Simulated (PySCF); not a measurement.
Several species in one continuum solvent.

Computed with PySCF at PBE0/pcSseg-1, non-relativistic, each on one gas-phase PBE0-D3(BJ)/def2-SVP geometry that isn't relaxed in the solvent. The solvent is an IEF-PCM continuum (Bondi radii, 1.10 Å for H, scaled by 1.2). The model holds no explicit solvent molecules, cavitation or dispersion.

Question: Order them by E(solvent) − E(gas) in chloroform (ε = 4.711), most negative first (kcal/mol).
A. `[CH3:1][CH2:2]/[C:3](=[CH:4]\[SiH3:5])[Si@@H:6]([CH3:7])[OH:8]` with C1–C2–C3–C4 115°, C2–C3–Si6–C7 98°, C3–Si6–O8–H -53°
B. `[CH3:1][CH2:2][O:3][Si@@H:4]([CH3:5])/[CH:6]=[CH:7]/[SiH3:8]` with C1–C2–O3–Si4 169°, C2–O3–Si4–C5 67°, O3–Si4–C6–C7 -129°
C. `[CH3:1][CH2:2]/[C:3](=[CH:4]/[SiH3:5])[Si@H:6]([CH3:7])[OH:8]` with C1–C2–C3–C4 107°, C2–C3–Si6–C7 -117°, C3–Si6–O8–H 57°
D. `[CH2:1]=[CH:2][CH2:3][Si:4]([CH3:5])([CH3:6])[O:7][SiH3:8]` with C1–C2–C3–Si4 -105°, C2–C3–Si4–C5 -57°, C3–Si4–O7–Si8 -30°
E. `[O:1]=[S:2](=[O:3])([OH:4])[C@H:5]1[CH2:6][CH2:7][O:8][BH:9][O:10]1` with O1–S2–O4–H 31°, O1–S2–C5–C6 177°, S2–C5–C6–C7 173°, C5–C6–C7–O8 -52°, C6–C7–O8–B9 27°, C7–O8–B9–O10 2°
F. `[SiH3:1][CH2:2][SiH:3]1[CH2:4][CH2:5][O:6][CH2:7][CH2:8]1` with Si1–C2–Si3–C4 -179°, C2–Si3–C4–C5 162°, Si3–C4–C5–O6 -56°, C4–C5–O6–C7 73°, C5–O6–C7–C8 -72°
G. `[SiH3]N=P12C=CC(C=C1)C=C2`

Answer: E (-8.8), G (-5.2), A (-3.8), C (-3.2), F (-2.4), B (-2.2), D (-1.9).

```tsv
SMILES	charge	ΔE (kcal/mol)	polarisation term (kcal/mol)	HOMO shift (eV)	dipole gas (D)	dipole solvent (D)	atoms
O=S(=O)(O)[C@H]1CCOBO1	0	-8.8	-9.6	+0.14	3.33	3.88	17
[SiH3]N=P12C=CC(C=C1)C=C2	0	-5.2	-6.0	-0.15	5.53	6.81	20
CC/C(=C\[SiH3])[Si@@H](C)O	0	-3.8	-4.1	+0.11	1.35	1.60	22
CC/C(=C/[SiH3])[Si@H](C)O	0	-3.2	-3.4	+0.10	1.53	1.81	22
[SiH3]C[SiH]1CCOCC1	0	-2.4	-2.7	+0.03	0.89	1.10	22
CCO[Si@@H](C)/C=C/[SiH3]	0	-2.2	-2.4	+0.04	1.49	1.81	22
C=CC[Si](C)(C)O[SiH3]	0	-1.9	-2.0	+0.06	1.19	1.47	22
```

Over the 7 neutral species the correlation coefficient of ΔE with the squared gas-phase dipole is -0.53. The polarisation term is half the interaction of the solute with the induced surface charges.

Time and hardware: 14 timed runs behind this (PBE0/pcSseg-1 NMR shielding; inputs of 17 to 22 atoms) took 57 s to 2.1 min of wall time each (median 86 s), on one thread of various Arm Neoverse and Intel Xeon processors. The hosts were shared with other jobs, which can slow a run.
